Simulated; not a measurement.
Task: These are the eigenvalues of the occupied orbitals of an atom or ion with whole-number occupations (hartree). Calculated with a radial shooting solver on a logarithmic mesh with Libxc functionals: scalar-relativistic Kohn-Sham, SCAN, spin-polarised, spherical densities, finite nucleus; meta-GGA in the generalised Kohn-Sham scheme; Fermi nuclear charge, rms radius of each element as measured or else 0.836 A^(1/3) + 0.57 fm.

orbital  eigenvalue
1s up     -5922.441
1s down   -5922.411
2s up     -1369.009
2s down   -1367.965
2p up     -1138.474
2p down   -1137.512
3s up     -525.3182
3s down   -523.8671
3p up     -460.3077
3p down   -458.9507
3d up     -419.8052

Which element is it, and in what charge state? The configuration may be excited. Open shells, if any, are filled with parallel spins first.

Result: Z = 103, lawrencium, charge +82: Lr82+ in [Ar] 3d3. The list shows which subshells hold electrons but not how many an open one holds; the 1s level, -5922.4 hartree, gives Z - s = 108.8 by -(Z - s)^2/2, which with screening and relativity narrows Z to a few neighbours, and the depths of the outer levels then fix element, charge and occupations together.

The run behind this needed 0.15 s of wall time on one thread (processor not recorded).
